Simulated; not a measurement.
Relative stability

The two ends of one reaction step of C$_{2}$H$_{6}$BClO, closed shell (PBE0-D4/def2-TZVP).

A:

```tsv
atom	x (Å)	y (Å)	z (Å)
B1	-0.5598	0.0376	0.4096
Cl2	2.3417	0.0869	-1.7190
O3	-1.3329	0.9642	0.9654
C4	-0.2141	1.5061	0.1422
H5	1.3343	0.4364	-0.9822
C6	-0.4205	-1.4927	0.3235
H7	-0.5650	2.0401	-0.7370
H8	0.5121	2.0544	0.7366
H9	-1.1906	-2.0135	0.8943
H10	-0.4693	-1.8174	-0.7202
H11	0.5639	-1.8021	0.6870
```

B:

B1  (-0.249, -0.389, -0.910)
Cl2  (-0.687, -0.990, -2.523)
O3  (-0.124, 0.945, -0.824)
C4  (0.219, 1.604, 0.381)
H5  (1.203, 1.291, 0.736)
C6  (-0.051, -1.421, 0.247)
H7  (0.242, 2.673, 0.170)
H8  (-0.522, 1.412, 1.161)
H9  (-0.976, -1.985, 0.400)
H10  (0.704, -2.160, -0.038)
H11  (0.242, -0.979, 1.200)
(Å)

Computed with an electronic-structure code (basis: def2-TZVPP); correlated methods freeze the cores. B3LYP uses VWN-RPA correlation.

**Question.** Which structure is lower at CCSD(T), and by how much? (An estimate is asked for; the value comes from the calculation.)

**Answer.** The calculation gives: B, by 54.79 kcal/mol (electronic energy, against the other). By their contacts, A is a complex of C₂H₅BO ([CH3][B]1[CH2][O]1) + HCl and B is C₂H₆BClO ([CH3][O][B]([CH3])[Cl]).

All methods give the same order:

| method | E(B) − E(A) (kcal/mol) |
| --- | --- |
| SPW92 | -54.63 |
| PBE-D4 | -50.99 |
| BLYP-D4 | -51.70 |
| r2SCAN-D4 | -54.20 |
| B97M-V | -53.91 |
| PBE0-D4 | -54.61 |
| B3LYP-D4 | -54.65 |
| r2SCAN0-D4 | -56.61 |
| BHLYP-D4 | -59.03 |
| CAM-B3LYP-D4 | -56.02 |
| wB97X-V | -55.34 |
| wB97M-V | -54.83 |
| B2PLYP | -54.68 |
| PBE-QIDH | -56.70 |
| RPA on PBE | -53.29 |
| HF | -61.54 |
| MP2 | -54.97 |
| CCSD | -55.79 |
| CCSD(T) | -54.79 |

The T1 diagnostic stays at or below 0.013.

Labels in which every atom is bracketed show which atoms are joined, not bond orders.

For scale, one of the runs: CCSD(T)/def2-TZVPP, 250 basis functions, launched by `dft run in.yaml --threads 4 --pin off --events-out ev --progress --plain --max-ram 9574MiB`. Time: 3.3 min of wall clock on 4 CPU threads of an Intel Xeon; the host was shared. Peak host memory: 5.5 GiB.
